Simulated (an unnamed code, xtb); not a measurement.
**FGeH2OSb: which of two structures lies lower**

Structure X is a singlet given by its coordinates and structure Y is a singlet given by its coordinates. Both are isolated molecules in the gas phase, relaxed with BLYP-D3(BJ)/def2-SVP.

X (Å):

```xyz
6

F     0.4040    0.5138   -0.0331
Ge    0.6614   -0.8841    1.0786
O    -0.8842   -1.9296    0.1774
Sb    0.7811   -2.8829   -0.9389
H    -1.3767   -1.3143   -0.4115
H     0.8170   -1.5618   -2.0802
```

Close contacts (Å): F1–Ge2 1.80, Ge2–O3 2.07, Ge2–Sb4 2.84, O3–Sb4 2.22, O3–H5 0.98, Sb4–H6 1.75.

Y (Å):

```
atom    x (Å)    y (Å)    z (Å)
   F   0.0984  -3.4428   0.4221
  Ge   0.5949  -2.5768  -1.0905
   O   0.8225  -0.8291   0.0197
  Sb  -1.2739  -0.5316  -0.6437
   H   0.8033  -1.0997   0.9658
   H  -0.6612   0.4614  -1.9413
```

Close contacts (Å): F1–Ge2 1.81, Ge2–O3 2.08, Ge2–Sb4 2.81, O3–Sb4 2.22, O3–H5 0.98, Sb4–H6 1.75.

Energies in hartree; the thermal terms are from BLYP-D3(BJ)/def2-SVP harmonic frequencies (ideal gas, rigid rotor, one conformer each, 298.15 K, 1 atm) and include the zero-point energy:

```
                               X            Y
E, CCSD(T)/def2-SVP  −2490.453963  −2490.455580
    E, MP2/def2-SVP  −2490.415037  −2490.416489
  E, MP2/def2-TZVPP  −2491.287329  −2491.289040
  zero-point energy      0.021781      0.021963
       H(298 K) − E      0.029129      0.029262
       G(298 K) − E     −0.010692     −0.010534
```

Correct the CCSD(T) difference for the basis set by the MP2 change, then work out ΔE, ΔE₀, ΔH and ΔG for X → Y in kcal/mol (1 Eh = 627.51 kcal/mol) and the equilibrium ratio [Y]/[X].

1. Differences Y − X: CCSD(T) −0.001617, MP2 in the small set −0.001452, MP2 in the large set −0.001711 Eh.
2. ΔE = −0.001617 + (−0.001711 − (−0.001452)) = −0.001876 Eh = −1.18 kcal/mol.
3. ΔE₀ = ΔE + ΔZPE = −0.001876 + (+0.000182) Eh = −1.06 kcal/mol.
4. ΔH = ΔE + (+0.000133) Eh = −1.09 kcal/mol.
5. ΔG = ΔE + (+0.000158) Eh = −1.08 kcal/mol, so ΔS = (ΔH − ΔG)/T = −0.2 J/(mol K).
6. kT = 0.9442 mEh, so K = [Y]/[X] = exp(−ΔG/kT) = exp(+1.82) ≈ 6.2.

Structure Y is favoured at this temperature. An error of 1 kcal/mol in ΔG would change K by a factor of 5.4. Mirror images and further conformers aren't counted.

Other levels gave ΔE = −0.8 (BLYP-D3(BJ)/def2-SVP); −1.1 (HF/def2-SVP); −0.9 (MP2/def2-SVP); −1.0 (CCSD(T)/def2-SVP) kcal/mol. The correlated steps freeze 15 core orbitals; the filled d shell of Ge and Sb is correlated, in a basis made for valence electrons. Atoms past krypton carry core potentials in the def2 sets, without spin–orbit terms. Programs: unnamed code.
